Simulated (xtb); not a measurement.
xtb was given this input, which sets the trisilylamine anion to a sextet, an excited state (its ground state is a doublet), at a fixed geometry. Such an anion would lose an electron in reality, and only the small basis holds it. xtb's default electronic smearing also spreads one hole over three nearly degenerate orbitals (occupations 1.73, 1.64 and 1.63), so the result isn't for a single pure configuration:
```
$ xtb mol.xyz --gfn 1 --chrg -1 --uhf 5 --json

# file mol.xyz
13

Si     0.29050000     1.65010000     0.46560000
N      0.02740000     0.03590000    -0.14180000
Si    -1.60230000    -0.50860000    -0.44500000
Si     1.31580000    -1.13630000    -0.04120000
H     -0.67150000     2.52910000    -0.19530000
H      0.09980000     1.69860000     1.91870000
H      1.66110000     2.02730000     0.12760000
H     -2.34510000     0.62040000    -1.00050000
H     -1.52560000    -1.60700000    -1.40550000
H     -2.23820000    -0.96780000     0.79390000
H      1.36620000    -1.74340000     1.29260000
H      1.05450000    -2.16190000    -1.04860000
H      2.56750000    -0.43640000    -0.32050000
```

Predict the total energy from GFN1-xTB run with xtb 6.7.1.

-13.3265 Eh

Predict the Mulliken charges in atom order from GFN1-xTB.

Si1 -0.18, N2 -0.06, Si3 -0.18, Si4 -0.18, H5 -0.04, H6 -0.05, H7 -0.04, H8 -0.04, H9 -0.04, H10 -0.05, H11 -0.05, H12 -0.04, H13 -0.04
